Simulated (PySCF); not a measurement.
## Telling isomers of C8H7F apart by NMR

PySCF 2.14 calculation with NMR shieldings at PBE0/pcSseg-1/GIAO and GFN2-xTB geometry; non-relativistic, equivalent nuclei averaged, single conformer, no solvent model.

Shifts are taken against calculated references (same method and geometry level): TMS for ¹H (σref 31.72), ¹³C (σref 186.93). Splittings of carbon signals by F and P are missing where no couplings were computed. Where no couplings were computed, multiplicities follow the n + 1 count of equivalent neighbours, and m marks all less simple cases (inequivalent or close neighbours, rings, F or P nearby). Shifts are as computed. Against solution values, carbons near 30 ppm lie about +3 ppm off and those near 130 ppm about +5 ppm. Of 1211 compounds with measured shifts, 218 miss one by over three times the rms of a fit or turn the order of signals round; such compounds aren't used in these exercises.

(1) Tabulate the signals of `C=CC1=CC(=C)/C1=C/F`, `F[C@@]12[C@H]3C=C[C@@H]1[C@@H]2C=C3`, `C#CC1=CC(C)=C[C@@H]1F`, `C#CC#C/C(C)=C(/C)F` and their relative energies.

(2) What is the quickest way to tell F[C@@]12[C@H]3C=C[C@@H]1[C@@H]2C=C3 from C#CC1=CC(C)=C[C@@H]1F?

(3) What is the quickest way to tell C=CC1=CC(=C)/C1=C/F from C#CC1=CC(C)=C[C@@H]1F?

(4) What is the quickest way to tell C#CC1=CC(C)=C[C@@H]1F from C#CC#C/C(C)=C(/C)F?

## Answers

(1) 
```json
{"SMILES": "C=CC1=CC(=C)/C1=C/F", "carbon types": "3×C 3×CH 2×CH2", "δC": "160.7, 150.8, 147.0, 143.5, 134.7, 132.8, 128.4, 100.7", "δH": "6.96 (m, 1H), 6.80 (s, 1H), 6.78 (m, 1H), 6.52 (m, 1H), 5.91 (m, 1H), 5.03 (m, 1H), 4.91 (m, 1H)", "E rel. (kcal/mol)": "24.3"}
{"SMILES": "F[C@@]12[C@H]3C=C[C@@H]1[C@@H]2C=C3", "carbon types": "1×C 7×CH", "δC": "138.8, 124.0, 114.9, 59.6, 50.1", "δH": "6.14 (m, 2H), 5.00 (m, 2H), 3.66 (m, 2H), 3.38 (m, 1H)", "E rel. (kcal/mol)": "0.0"}
{"SMILES": "C#CC1=CC(C)=C[C@@H]1F", "carbon types": "3×C 4×CH 1×CH3", "δC": "151.7, 151.3, 138.4, 137.7, 102.1, 98.1, 83.2, 18.0", "δH": "6.67 (m, 1H), 6.21 (m, 1H), 5.57 (m, 1H), 3.35 (s, 1H), 2.05 (s, 3H)", "E rel. (kcal/mol)": "16.8"}
{"SMILES": "C#CC#C/C(C)=C(/C)F", "carbon types": "5×C 1×CH 2×CH3", "δC": "180.7, 99.9, 89.9, 81.7, 74.5, 73.8, 19.7, 18.6", "δH": "2.16 (m, 3H), 2.00 (s, 1H), 1.77 (s, 3H)", "E rel. (kcal/mol)": "41.6"}
```

Energies are electronic energies at PBE0/pcSseg-1 on these geometries, without zero-point or thermal terms, each for the one conformer computed, which needn't be the lowest.

(2) Count the carbon signals: 5 against 8. The first has a three-membered-ring carbon (CH) at 50.1 ppm, the second an allylic methyl carbon (CH3) at 18.0 ppm. Their most deshielded carbons lie at 138.8 and 151.7 ppm. In the proton spectra the most deshielded non-exchanging signals are 6.14 (m, 2H) and 6.67 (m, 1H).

(3) Both give the same number of carbon signals, but DEPT or the intensities differ. The first has a terminal =CH2 carbon at 132.8 ppm, the second an allylic methyl carbon (CH3) at 18.0 ppm. Their most deshielded carbons lie at 160.7 and 151.7 ppm.

(4) Both give the same number of carbon signals, but DEPT or the intensities differ. The first has an alkene CH at 151.3 ppm, the second a fully substituted alkene carbon (C) at 180.7 ppm. Their most deshielded carbons lie at 151.7 and 180.7 ppm. In the proton spectra the most deshielded non-exchanging signals are 6.67 (m, 1H) and 2.16 (m, 3H).

Timing: 4 timed runs behind this (PBE0/pcSseg-1 NMR shielding; inputs of 16 atoms) took 32 to 59 s of wall time each, on one thread of Arm Neoverse V1 (where recorded). Some hosts were shared with other jobs, which can slow a run.
